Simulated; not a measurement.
Br+, configuration [Ar] 3d10 4s2 4p3.75 5s0.25 (fractional occupations, a model configuration). Method: scalar-relativistic Kohn-Sham, LDA (Slater exchange, Perdew-Zunger correlation), spin-polarised, spherical densities, point nucleus; open shells are filled with parallel spins first; computed with a radial shooting solver on a logarithmic mesh with Libxc functionals.

Local quantities along the radius. ELF = 1/(1 + alpha^2) is the electron localisation function; alpha = (tau - tau_W)/tau_unif compares the Pauli kinetic energy density with that of the uniform gas (summed over spins). tau is taken from the large components.

```
   r/bohr * ELF (the largest magnitude, 1, reaches the edge; | marks zero)
 0.002589 |                                                      *
 0.003453 |                                                      *
 0.004642 |                                                      *
 0.006241 |                                                      *
 0.008391 |                                                      *
  0.01119 |                                                      *
  0.01505 |                                                      *
  0.02023 |                                                     *
   0.0272 |                                                    *
  0.03628 |                                             *
  0.04877 |                          *
  0.06557 |               *
  0.08816 |                        *
   0.1176 |                                       *
   0.1581 |                                          *
   0.2126 |                         *
   0.2858 |             *
   0.3811 |                               *
   0.5124 |                                          *
    0.689 |                                    *
   0.9263 |               *
    1.245 |               *
    1.661 |                                        *
    2.233 |                                         *
    3.002 |                  *
    4.037 |  *
    5.384 |       *
    7.239 |                                      *
    9.732 |                                                    *
```

On this mesh the ELF has minima near r = 0.066, 0.29, 1.1, 4.0 bohr, which separate the shells, and maxima near 0.14 (0.78), 0.51 (0.78), 1.9 (0.80).

Cost: the calculation behind this took 0.35 s of wall time on one thread of Intel Xeon Platinum 8259CL. The host was shared with other jobs, which can slow a run.
